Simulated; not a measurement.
Reaction: BH2Se (SMILES B[Se], doublet) → BH2Se (SMILES [BH][SeH], doublet)
Each species at its own B3LYP-D3(BJ)/def2-TZVP minimum.

Total energies in hartree. Open shells are spin-unrestricted; no spin-orbit coupling. Cores are frozen in correlated methods (noble-gas shells, and filled d and f shells in the p block). No relativity.

```csv
species,HF/cc-pVTZ,CCSD(T)/cc-pVTZ,HF/cc-pVQZ,CCSD(T)/cc-pVQZ,CCSDT(Q)/cc-pVTZ
"1: BH2Se (SMILES B[Se], doublet)",-2425.74265,-2426.01511,-2425.74735,-2426.03689,-2426.01687
"2: BH2Se (SMILES [BH][SeH], doublet)",-2425.69274,-2425.96703,-2425.69754,-2425.98974,-2425.96879
```

Task: Work out the isomerisation energy (0 K, harmonic B3LYP-D3(BJ) zero-point energies) in kcal/mol: take Hartree-Fock from cc-pVQZ, extrapolate the CCSD(T) correlation energy as X^-3 (X = 3, 4), and add CCSDT(Q) - CCSD(T) in cc-pVTZ. The further terms named in the bracket sum to -0.00185 hartree. 1 hartree = 627.51 kcal/mol.

Result: 
Species 1: correlation (64·(-0.28954) - 27·(-0.27246))/37 = -0.30200; step -0.00176; E1 = -2425.74735 + (-0.30200) + (-0.00176) = -2426.05111
Species 2: correlation (64·(-0.29220) - 27·(-0.27429))/37 = -0.30527; step -0.00176; E2 = -2425.69754 + (-0.30527) + (-0.00176) = -2426.00457
-1·E1 +1·E2 -0.00185 = 0.04469 hartree = 28.0 kcal/mol.
